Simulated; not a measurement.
```yaml
crystal:
  periodic: [false, false, false]
  atoms:
    - {symbol: C, position_ang: [-4.347144, 1.071905, 0.657314]}
    - {symbol: C, position_ang: [-4.250642, 0.259659, -0.492515]}
    - {symbol: C, position_ang: [-3.022051, -0.231019, -0.948979]}
    - {symbol: C, position_ang: [-1.817355, 0.089992, -0.240793]}
    - {symbol: C, position_ang: [-1.938769, 0.923990, 0.935820]}
    - {symbol: C, position_ang: [-3.168448, 1.406731, 1.380216]}
    - {symbol: S, position_ang: [-0.358419, 1.226629, 1.693843]}
    - {symbol: C, position_ang: [0.467912, 0.257596, 0.466700]}
    - {symbol: C, position_ang: [1.817337, -0.090128, 0.240885]}
    - {symbol: C, position_ang: [3.022055, 0.231039, 0.948962]}
    - {symbol: C, position_ang: [4.250634, -0.259726, 0.492560]}
    - {symbol: C, position_ang: [4.347176, -1.071691, -0.657464]}
    - {symbol: C, position_ang: [3.168446, -1.406760, -1.380198]}
    - {symbol: C, position_ang: [1.938746, -0.924168, -0.935700]}
    - {symbol: S, position_ang: [0.358406, -1.226739, -1.693770]}
    - {symbol: C, position_ang: [-0.467942, -0.257826, -0.466544]}
    - {symbol: H, position_ang: [-5.325491, 1.446087, 0.996507]}
    - {symbol: H, position_ang: [-5.169052, 0.003930, -1.048280]}
    - {symbol: H, position_ang: [-2.967468, -0.863398, -1.848911]}
    - {symbol: H, position_ang: [-3.223640, 2.039545, 2.280466]}
    - {symbol: H, position_ang: [2.967490, 0.863541, 1.848809]}
    - {symbol: H, position_ang: [5.169044, -0.003986, 1.048320]}
    - {symbol: H, position_ang: [5.325553, -1.445660, -0.996807]}
    - {symbol: H, position_ang: [3.223643, -2.039562, -2.280456]}
basis:
  gaussian: {orbitals: def2-TZVP, initial_orbitals: start.molden}
total_charge: -1
magnetization: {spin_polarized: true, initial_magnetization: 1}
hamiltonian: {xc: pbe0, dispersion: d4}
scf: {omitted_lower_state_checks: [starts]}
output: {orbitals: {seedname: orbitals}}
```

The file start.molden holds the orbitals of an earlier run on this structure, at another level or in another basis.

```sh
$ dft run in.yaml --threads 4 --pin off --events-out ev --progress --plain --max-ram 6963MiB
```

Problem. Does this run fit into the memory that it is given?

Solution. No. It has 556 basis functions, and the program plans for 10 GiB where 7 GiB are given.

Time and hardware: the PBE0-D4/def2-TZVP single point behind this (24 atoms in its input) lasted 18 s of wall time on 4 threads of Arm Neoverse V1. The host was shared, so the time is rough. The program was a development build.
